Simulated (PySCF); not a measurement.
Planning a shielding job on `C[C+]1OC[C@H](CCl)O1`.

Method: GIAO PBE0/pcSseg-1 NMR shielding, non-relativistic, gas phase (PySCF 2.14.0, density-fitted response routines). Geometry: GFN2-xTB. Work: shieldings, ring-centre shieldings, charges and field gradients, density fitting. The input is one job of a driver script: a line of settings, then coordinates in Å.

Input:
```
{"job": {"kind": "nmr", "xc": "PBE0", "basis": "pcSseg-1"}, "charge": 1, "multiplicity": 1}
C     -2.622131    -0.277499     0.062341
C     -1.209493     0.095995     0.119885
O     -0.774632     1.176181    -0.402402
C      0.639425     1.284593    -0.179206
C      0.975614    -0.028187     0.562920
C      1.896997    -0.959978    -0.220157
Cl     3.450180    -0.103195    -0.467099
O     -0.333283    -0.633948     0.703479
H     -3.042479    -0.279299     1.071466
H     -3.178462     0.419257    -0.559854
H     -2.729643    -1.297441    -0.310727
H      1.144857     1.368365    -1.145181
H      0.826159     2.188757     0.404581
H      1.374459     0.132452     1.568796
H      2.091572    -1.874866     0.338733
H      1.483261    -1.202244    -1.199940
```

Hardware: one thread, Arm Neoverse V1 (shared host).

Q: How large is the basis?

A: 183 functions for 70 electrons, with 970 fitting functions; the fitted three-index integrals, 970 × 183 × 184/2 numbers of 8 bytes, come to 120 MiB.

Question: Which is nearest to the wall time?
A. 0.65 s
B. 4.9 s
C. 39 s

Answer: C. The run took 39 s. The SCF took 14 cycles.

The SCF part of the output:
```
coarse grid: 14192 points
cycle   1  E = -804.9558248217  dE =  1.658e+00  |g| = 7.208e-01  |ddm| = 3.530e+00
cycle   2  E = -804.8715779041  dE =  8.425e-02  |g| = 1.015e+00  |ddm| = 1.222e+00
cycle   3  E = -805.0600282177  dE = -1.885e-01  |g| = 9.983e-02  |ddm| = 6.221e-01
cycle   4  E = -805.0615275496  dE = -1.499e-03  |g| = 4.751e-02  |ddm| = 9.976e-02
cycle   5  E = -805.0619208258  dE = -3.933e-04  |g| = 1.630e-02  |ddm| = 3.648e-02
cycle   6  E = -805.0619623397  dE = -4.151e-05  |g| = 5.369e-03  |ddm| = 1.191e-02
cycle   7  E = -805.0619677170  dE = -5.377e-06  |g| = 8.157e-04  |ddm| = 4.015e-03
final grid: 133184 points
cycle   8  E = -805.1294395112  dE = -2.861e-05  |g| = 1.404e-02  |ddm| = 2.779e-02
cycle   9  E = -805.1294010559  dE =  3.846e-05  |g| = 2.044e-02  |ddm| = 1.787e-02
cycle  10  E = -805.1294741404  dE = -7.308e-05  |g| = 1.406e-03  |ddm| = 1.063e-02
cycle  11  E = -805.1294744985  dE = -3.581e-07  |g| = 2.479e-04  |ddm| = 1.024e-03
cycle  12  E = -805.1294745102  dE = -1.176e-08  |g| = 9.710e-05  |ddm| = 2.638e-04
cycle  13  E = -805.1294745119  dE = -1.707e-09  |g| = 3.980e-05  |ddm| = 9.743e-05
cycle  14  E = -805.1294745122  dE = -2.831e-10  |g| = 1.196e-05  |ddm| = 2.988e-05
converged SCF energy = -805.1294745122
```

On the final grid dE counts from the start density on that grid.

Times come from a shared host and carry two figures at best.
